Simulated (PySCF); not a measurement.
The aim was a calculation of CH$_{2}$NO, charge -1, singlet, geometry from GFN2-xTB (a state made from the parent by changing its charge) with CCSD/def2-SV(P) (PySCF).

Input for PySCF:
```python
from pyscf import gto, scf, cc

mol = gto.Mole()
mol.atom = '''
    N     0.894618   -0.770007   -0.053852
    C    -0.274141   -0.220657    0.049682
    O    -0.643587    0.970864    0.008445
    H     1.606458   -0.039875   -0.194280
    H    -1.075245   -1.013047    0.205591
'''
mol.basis = 'def2-sv(p)'
mol.charge = -1
mol.spin = 1
mol.verbose = 4
mol.build()

mf = scf.RHF(mol)
mf.kernel()

mycc = cc.CCSD(mf)
mycc.kernel()
print('E(CCSD) = %.10f' % mycc.e_tot)
```

What the program printed (banner, timings and long lists left out):

```
Traceback (most recent call last):
  File "input.py", line 15, in <module>
  File "site-packages/pyscf/gto/mole.py", line 2604, in build
  File "site-packages/pyscf/gto/mole.py", line 2392, in nelec
RuntimeError: Electron number 24 and spin 1 are not consistent
Note mol.spin = 2S = Nalpha - Nbeta, not 2S+1
```

Q: Diagnose this run.

A: spin was given the multiplicity 2S+1, but PySCF reads 2S. The program stops before any SCF cycle: `RuntimeError: Electron number 24 and spin 1 are not consistent`. Mend: spin=0.
```diff
 mol.charge = -1
-mol.spin = 1
+mol.spin = 0
 mol.build()
```
The mended run converges to -168.67136 Eh.
